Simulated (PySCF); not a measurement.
ClRb, charge +1, doublet, at a GFN2-xTB geometry (such geometries of metal compounds can be far from the true shape) (a state made from the parent by changing its charge; the spin is typed, not shown lowest) (core potentials on Rb); PBE0/def2-TZVP, IEF-PCM(tetrahydrofuran) (PySCF).

Input for PySCF:
```python
from pyscf import gto, scf, dft, solvent

mol = gto.Mole()
mol.atom = '''
    Rb   -0.00000000   -0.00000000   -1.02590234
    Cl    0.00000000    0.00000000    2.23284627
'''
mol.basis = 'def2-tzvp'
mol.ecp = {'Rb': 'def2-tzvp'}
mol.charge = 1
mol.spin = 1
mol.verbose = 3
mol.build()

mf = dft.UKS(mol)
mf.xc = 'pbe0'
mf = mf.PCM()
mf.with_solvent.method = 'IEF-PCM'
mf.with_solvent.eps = 7.4257
mf.kernel()
mf.analyze()
```

Task: Predict the main parts of the log of this PySCF run.

Result: 
```
WARN: PCM is an experimental feature. It is still in testing.
Features and APIs may be changed in the future.

converged SCF energy = -483.99220475412  <S^2> = 0.75414215  2S+1 = 2.0041379
**** MO energy ****
                             alpha | beta                alpha | beta
MO #1   energy= -101.803134264052  | -101.79555404881   occ= 1 | 1
MO #2   energy= -9.62559695625558  | -9.61870254845085  occ= 1 | 1
MO #3   energy= -7.37182975607818  | -7.34705263234272  occ= 1 | 1
MO #4   energy= -7.34872842048753  | -7.34461884687983  occ= 1 | 1
MO #5   energy= -7.34815379266676  | -7.34406717480919  occ= 1 | 1
MO #6   energy= -1.36716806827168  | -1.36718777482591  occ= 1 | 1
MO #7   energy= -0.918226485731694 | -0.857795804538398 occ= 1 | 1
MO #8   energy= -0.725960172942891 | -0.725931474511452 occ= 1 | 1
MO #9   energy= -0.725673330040375 | -0.725688858695005 occ= 1 | 1
MO #10  energy= -0.72509014266146  | -0.724835675381179 occ= 1 | 1
MO #11  energy= -0.470363827109303 | -0.404185371651095 occ= 1 | 1
MO #12  energy= -0.42030082835121  | -0.396076443687317 occ= 1 | 1
MO #13  energy= -0.412345157262965 | -0.271172088238103 occ= 1 | 0
MO #14  energy= -0.0660217187817409 | -0.0650168653065748 occ= 0 | 0
MO #15  energy= -0.00591736439499481 | -0.00319112458373646 occ= 0 | 0
MO #16  energy= -0.00417339459867705 | -0.00302791154045578 occ= 0 | 0
MO #17  energy= -0.00327960464329033 | -0.00172719838432301 occ= 0 | 0
MO #18  energy= 0.0173349175811395 | 0.0180431056283349 occ= 0 | 0
MO #19  energy= 0.019414962743992  | 0.0201188419446551 occ= 0 | 0
MO #20  energy= 0.0200168609762775 | 0.0208312214634204 occ= 0 | 0
MO #21  energy= 0.0206817206347559 | 0.0209548703382451 occ= 0 | 0

WARN: System has nonzero charge 1; the dipole moment is origin-dependent.
Location of origin: [0. 0. 0.]

Dipole moment(X, Y, Z, Debye): -0.00000,  0.00000, -4.12378
```
